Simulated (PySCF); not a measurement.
Screening by computed properties: pick the candidate that meets the target.

All species are isolated and taken at one optimised geometry, non-relativistic unless stated; the electronic structure was computed with PySCF and density fitting.

The conformers computed, where there is a choice (atom-mapped SMILES and torsion angles):
- `[Cl:1][c:2]1[cH:3][cH:4][c:5](-[n:6]2[cH:7][n:8][n:9][cH:10]2)[cH:11][cH:12]1`: C4–C5–N6–C7 -33°
- `[CH3:1][CH2:2][c:3]1[nH:4][n:5][cH:6][c:7]1[CH3:8]`: C1–C2–C3–N4 95°
- `[CH3:1][c:2]1[cH:3][cH:4][c:5]([C:6](=[O:7])[Cl:8])[cH:9][c:10]1[F:11]`: C4–C5–C6–O7 0°
- `[CH3:1][C:2]#[C:3][C:4]#[C:5][CH2:6][c:7]1[cH:8][cH:9][cH:10][o:11]1`: C5–C6–C7–C8 62°
- `[CH:1]#[C:2][C:3]1=[CH:4]/[C:5](=[CH:6]/[C:7]([CH3:8])=[O:9])[C:10]1=[CH2:11]`: C5–C6–C7–C8 178°
- `[CH3:1][CH:2]([CH3:3])[n:4]1[cH:5][cH:6][n:7][cH:8]1`: C1–C2–N4–C5 62°
- `[CH2:1]=[CH:2][CH2:3][C:4]1=[C:5]([F:6])[C:7](=[O:8])[SiH2:9][CH2:10]1`: C1–C2–C3–C4 117°, C2–C3–C4–C5 110°

Problem. Wanted: dipole moment between 2.9 D and 3.5 D (PBE0/pcSseg-1) and HOMO energy below -6.47 eV (PBE0/pcSseg-1), at GFN2-xTB geometries. Which candidate meets both?
A. `CC#CC#CCC1=CC=CO1`
B. `Clc1ccc(-n2cnnc2)cc1`
C. `Cc1ccc(C(=O)Cl)cc1F`
D. `C#CC1=C/C(=C/C(C)=O)C1=C`
E. `CCC1=C(C)C=NN1`

Solution. D. Computed values:
```csv
species,dipole moment,HOMO energy
CC#CC#CCC1=CC=CO1,0.81 D,-6.41 eV
CCC1=C(C)C=NN1,2.78 D,-6.52 eV
C#CC1=C/C(=C/C(C)=O)C1=C,2.94 D,-6.80 eV
Cc1ccc(C(=O)Cl)cc1F,3.99 D,-7.76 eV
Clc1ccc(-n2cnnc2)cc1,4.50 D,-7.31 eV
```

Problem. Wanted: smallest rotational constant above 1.35 GHz (GFN2-xTB) and HOMO–LUMO gap above 6.5 eV (PBE0/pcSseg-1), at GFN2-xTB geometries. Which candidate meets both?
A. `Cc1ccc(C(=O)Cl)cc1F`
B. `c1n(-c2ccc(cc2)Cl)cnn1`
C. `CC(C)N1C=CN=C1`
D. `c1n[nH]c(CC)c1C`
E. `C1(=C(C[SiH2]C1=O)CC=C)F`

Solution. C. Computed values:
| species | smallest rotational constant | HOMO–LUMO gap |
| --- | --- | --- |
| c1n(-c2ccc(cc2)Cl)cnn1 | 0.335 GHz | 5.84 eV |
| Cc1ccc(C(=O)Cl)cc1F | 0.446 GHz | 5.46 eV |
| C1(=C(C[SiH2]C1=O)CC=C)F | 0.577 GHz | 4.91 eV |
| c1n[nH]c(CC)c1C | 1.281 GHz | 7.24 eV |
| CC(C)N1C=CN=C1 | 1.414 GHz | 7.39 eV |

Timing: 7 timed runs behind this (PBE0/pcSseg-1 NMR shielding; inputs of 17 to 19 atoms) took 42 s to 2.3 min of wall time each (median 65 s), on one thread of various Arm Neoverse and Intel Xeon processors (where recorded). Some hosts were shared, so the times are rough.
